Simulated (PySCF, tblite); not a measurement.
Isomers of C4H13ClO2Si2, one GFN2-xTB conformer each. Single-point energies are computed at PBE0/pcSseg-1 (PySCF, gas phase, no added dispersion term), electronic only.

| SMILES | GFN2-xTB relative energy (kcal/mol) |
| --- | --- |
| CC(C)O[C@H](O[SiH3])[SiH2]Cl | 24.2 |
| CO[Si@@H](OC(C)C)[SiH2]Cl | 0.0 |

Conformers: `[CH3:1][CH:2]([CH3:3])[O:4][C@H:5]([O:6][SiH3:7])[SiH2:8][Cl:9]` with C1–C2–O4–C5 91°, C2–O4–C5–O6 -72°, O4–C5–O6–Si7 152°, O4–C5–Si8–Cl9 -76°; `[CH3:1][O:2][Si@@H:3]([O:4][CH:5]([CH3:6])[CH3:7])[SiH2:8][Cl:9]` with C1–O2–Si3–O4 53°, O2–Si3–O4–C5 169°, Si3–O4–C5–C6 135°, O2–Si3–Si8–Cl9 -179°.

Q: What does PBE0/pcSseg-1 give for the same structures?

A: 
```json
{"SMILES": "CO[Si@@H](OC(C)C)[SiH2]Cl", "PBE0/pcSseg-1 E (Eh)": "-1349.16718", "PBE0/pcSseg-1 (kcal/mol)": "0.0", "GFN2-xTB (kcal/mol)": "0.0", "point group": "C1"}
{"SMILES": "CC(C)O[C@H](O[SiH3])[SiH2]Cl", "PBE0/pcSseg-1 E (Eh)": "-1349.10978", "PBE0/pcSseg-1 (kcal/mol)": "36.0", "GFN2-xTB (kcal/mol)": "24.2", "point group": "C1"}
```

Both levels put the same isomer lowest. As drawn, the lower has an Si–Si bond, which the higher lacks; the higher has an Si–C bond, which the lower lacks.

Q: Which frontier levels, dipoles and rotational constants go with these structures?

A: 
```json
{"SMILES": "CO[Si@@H](OC(C)C)[SiH2]Cl", "HOMO (eV, PBE0/pcSseg-1)": "-7.60", "LUMO (eV)": "-0.49", "dipole (D)": "2.34", "A, B, C (MHz)": "953.8, 766.0, 470.2"}
{"SMILES": "CC(C)O[C@H](O[SiH3])[SiH2]Cl", "HOMO (eV, PBE0/pcSseg-1)": "-7.68", "LUMO (eV)": "0.00", "dipole (D)": "1.83", "A, B, C (MHz)": "926.9, 724.5, 439.8"}
```

Q: What happens when harmonic zero-point energies from GFN2-xTB frequencies are added?

A: 
```json
{"SMILES": "CO[Si@@H](OC(C)C)[SiH2]Cl", "ZPE (kcal/mol)": "103.6", "electronic (kcal/mol)": "0.0", "with ZPE (kcal/mol)": "0.0"}
{"SMILES": "CC(C)O[C@H](O[SiH3])[SiH2]Cl", "ZPE (kcal/mol)": "100.4", "electronic (kcal/mol)": "36.0", "with ZPE (kcal/mol)": "32.9"}
```

The zero-point energies span 3.2 kcal/mol. The order is unchanged.

Wall-clock times with 22 atoms in the input: PBE0/pcSseg-1 NMR shielding in PySCF (2 runs), 1.8 to 3.5 min each. They ran on one thread of Intel Xeon at 2.5 GHz or Intel Xeon at 2.7 GHz. Each time covers all that its run computed. The hosts were shared with other jobs.
